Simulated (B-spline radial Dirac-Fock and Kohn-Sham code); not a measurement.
Scattering functions of Ra

System: the Ra atom in the configuration [Rn] 6d2 (an excited configuration).

The run's input, task.json:

```json
{"items": [{
  "Z": 88,
  "q": 0,
  "cfg": [[1, 0, 2], [2, 0, 2], [2, 1, 6], [3, 0, 2], [3, 1, 6], [3, 2, 10], [4, 0, 2], [4, 1, 6], [4, 2, 10], [4, 3, 14], [5, 0, 2], [5, 1, 6], [5, 2, 10], [6, 0, 2], [6, 1, 6], [6, 2, 2]],
  "A": 226,
  "rrms": 5.7211,
  "do": ["scatter"],
  "s": [0.0, 0.09, 0.1, 0.12, 0.14, 0.17, 0.2, 0.23, 0.27, 0.32, 0.38, 0.45, 0.53, 0.62, 0.73, 0.86, 1.01, 1.19, 1.4, 1.65, 1.94, 2.28, 2.68],
  "pz": [0, 0.1, 0.2, 0.3, 0.4, 0.5, 0.6, 0.8, 1.0, 1.2, 1.4, 1.6, 1.8, 2.0, 2.5, 3.0, 4.0, 5.0, 7.0, 10.0, 15.0, 20.0, 30.0, 40.0, 60.0, 100.0],
  "hv_scatter": [5000, 8047.8, 10000, 17479.3, 30000, 50000, 200000, 500000]
}]}
```

Command: `python xray_run.py task.json out`

These are calculated numbers from a radial atomic solver; the model is Dirac-Fock orbitals of the configuration average with a finite nucleus. f₀ is the Fourier transform of the spherical electron density, S the Waller-Hartree incoherent function, and s = sin θ/λ. The electron scattering factor follows from the Mott-Bethe formula f_e = 0.023934 Å⁻¹·(Z − f₀)/s².

```csv
s (Å⁻¹),f₀,S,f_e (Å)
0,88.000,0.000,–
0.09,83.162,4.785,14.296
0.1,82.350,5.403,13.523
0.12,80.675,6.647,12.175
0.14,78.948,7.902,11.053
0.17,76.311,9.782,9.680
0.2,73.686,11.639,8.565
0.23,71.135,13.459,7.630
0.27,67.911,15.785,6.595
0.32,64.197,18.445,5.563
0.38,60.157,21.240,4.615
0.45,55.889,24.134,3.795
0.53,51.467,27.239,3.113
0.62,47.011,30.588,2.552
0.73,42.282,34.417,2.053
0.86,37.603,38.485,1.631
1.01,33.131,42.488,1.287
1.19,28.648,46.408,1.003
1.4,24.314,50.215,0.778
1.65,20.313,54.183,0.595
1.94,17.120,58.279,0.451
2.28,14.780,62.485,0.337
2.68,12.927,66.560,0.250
```

f₀ starts at the number of electrons, 88, and has fallen to half at s ≈ 0.69 Å⁻¹. The sum of ⟨r²⟩ over the electrons is 119.4 bohr². It fixes the forward electron scattering factor, f_e(0) = (a₀/3)Σ⟨r²⟩ = 21.059 Å.
